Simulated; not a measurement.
Worked example: the step energy

An elementary step of C2H8FSi, doublet (CH₆Si ([CH3][SiH3]) + CH₂F ([CH2][F]) → CH₅Si ([CH2][SiH3]) + CH₃F ([CH3][F]); H–C broken or loosened, H–C formed or tightened). “Start” and “end” are the PBE0-D4/def2-TZVP structures reached by relaxing down either side of its saddle point, with the molecules still in contact.

Program: an electronic-structure code. Basis: def2-TZVPP and def2-QZVPP. Cores are frozen in the correlated methods; orbitals are unrestricted.

Energies in eV:

| quantity | end | start |
| --- | --- | --- |
| Hartree–Fock, triple zeta (X = 3) | -12756.51171 | -12756.41463 |
| Hartree–Fock, quadruple zeta (X = 4) | -12756.98860 | -12756.89379 |
| MP2 correlation, X = 3 | -19.36735 | -19.48714 |
| MP2 correlation, X = 4 | -20.87721 | -20.98990 |
| CCSD(T) correlation, X = 3 | -21.55736 | -21.64561 |

Q: Work out the step energy at the basis limit: extrapolate Hartree–Fock as E(X) = E∞ + A exp(−7.88 √X) and the MP2 correlation as E(X) = E∞ + B X^−2.97 (the exponents that Neese and Valeev fitted for def2-TZVPP and QZVPP), then add CCSD(T) − MP2 in triple zeta.

A: Each step is linear, so take the differences first (end − start): Hartree–Fock -0.09708 (X = 3) and -0.09481 (X = 4); MP2 correlation 0.11979 and 0.11269; CCSD(T) correlation 0.08825.
Two points give E∞ = E(4) + w [E(4) − E(3)], with w = 1/(exp(7.88 (2 − √3)) − 1) = 0.1377 for Hartree–Fock and w = 1/((4/3)^2.97 − 1) = 0.7407 for the correlation.
Hartree–Fock: -0.09481 + 0.1377 × 0.00227 = -0.0945 eV.
MP2 correlation: 0.11269 + 0.7407 × (-0.00710) = 0.1074 eV.
CCSD(T) − MP2: 0.08825 − 0.11979 = -0.0315 eV.
Sum: -0.0945 + 0.1074 + (-0.0315) = -0.0186 eV, or -0.43 kcal/mol. Plain CCSD(T) in triple zeta gives -0.0088 eV, so the larger basis shifts the result by -0.0098 eV.

T1 diagnostic: at most 0.015. ⟨S²⟩ of the unrestricted Hartree–Fock references: 0.76 to 0.79 (a pure state has 0.75).

Radical steps of this kind take place in plasma deposition and etching.

Labels in which every atom is bracketed show which atoms are joined, not bond orders.

For scale, one of the runs: CCSD(T)/def2-TZVPP, 247 basis functions, launched by `dft run in.yaml --threads 8 --pin off --events-out ev --progress --plain --max-ram 19148MiB`. The run took 4.7 min on 8 CPU threads of an Arm Neoverse V1 (shared host), with 14 GiB of host memory at its peak.
